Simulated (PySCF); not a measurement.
Stepwise substitution at one centre (In SiH3-N(CH3)2). Gas-phase values, no solvent. One relaxed conformer stands for each flexible species; it need not be the lowest. Strings in code marks are SMILES.

The brightest of the four lowest singlets (TDA) from two functionals at the same geometries (B3LYP-D3(BJ)/def2-SVP), both in PySCF: PBE-D3(BJ)/def2-TZVP and M06-2X/def2-TZVP. Excitations are Tamm–Dancoff values on a coarser integration grid. The basis has no diffuse functions, so Rydberg states are missing or too high.

| species | M06-2X/def2-TZVP (eV) |
|---|---|
| 0 of 3 SiH3 replaced by N(CH3)2 | 5.78 |
| 1 of 3 SiH3 replaced by N(CH3)2 (`[SiH3][In]([N](C)C)[SiH3]` (C–N–In–Si torsion 1°)) | 4.02 |
| 2 of 3 SiH3 replaced by N(CH3)2 (`C[N](C)[In]([SiH3])[N](C)C` (C–N–In–Si torsion 13°, Si–In–N–C torsion -166°)) | 4.08 |
| 3 of 3 SiH3 replaced by N(CH3)2 | 4.75 |

What does PBE-D3(BJ)/def2-TZVP give for each?


- 0 of 3 SiH3 replaced by N(CH3)2: 5.12
- 1 of 3 SiH3 replaced by N(CH3)2 (`[SiH3][In]([N](C)C)[SiH3]` (C–N–In–Si torsion 1°)): 3.38
- 2 of 3 SiH3 replaced by N(CH3)2 (`C[N](C)[In]([SiH3])[N](C)C` (C–N–In–Si torsion 13°, Si–In–N–C torsion -166°)): 3.24
- 3 of 3 SiH3 replaced by N(CH3)2: 3.87
Over these rows, drawn at random from the members with no instability flagged (it was tested for open shells, ions and some series alone), PBE minus M06-2X: mean -0.76 eV, from -0.88 eV to -0.64 eV.
